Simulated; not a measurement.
Values are calculated unless marked as measured or tabulated.
Question: Neutral radium, 88 electrons, occupied as [Rn] 7s2. Level of theory: Dirac Kohn-Sham, LB94 model potential, spin-unpolarised, spherical densities, finite nucleus; Fermi nuclear charge, rms radius 5.7211 fm (a radial shooting solver on a logarithmic mesh with Libxc functionals).

Spin-orbit splittings of the eigenvalues, e(l+1/2) - e(l-1/2), with zeta = 2 splitting/(2l+1) and mean radii in bohr:

| shell | occ. | splitting (eV) | zeta (eV) | <r> j=l-1/2 | <r> j=l+1/2 |
|---|---|---|---|---|---|
| 2p | 6 | 3098 | 2065 | 0.04909 | 0.05879 |
| 3p | 6 | ? | ? | 0.1477 | 0.1652 |
| 3d | 10 | 146.3 | 58.51 | 0.1428 | 0.1481 |
| 4p | 6 | 178.1 | 118.7 | 0.3430 | 0.3787 |
| 4d | 10 | 33.18 | 13.27 | 0.3778 | 0.3887 |
| 4f | 14 | 8.324 | 2.378 | 0.3839 | 0.3895 |
| 5p | 6 | 39.96 | 26.64 | 0.7645 | 0.8474 |
| 5d | 10 | 5.662 | 2.265 | 0.9741 | 1.005 |
| 6p | 6 | 6.060 | 4.040 | 1.882 | 2.138 |

Estimate the 3p splitting.

Answer: 704.3 eV (zeta = 469.6 eV).

Cost: the run behind this took 6.7 s on one thread (processor not recorded).
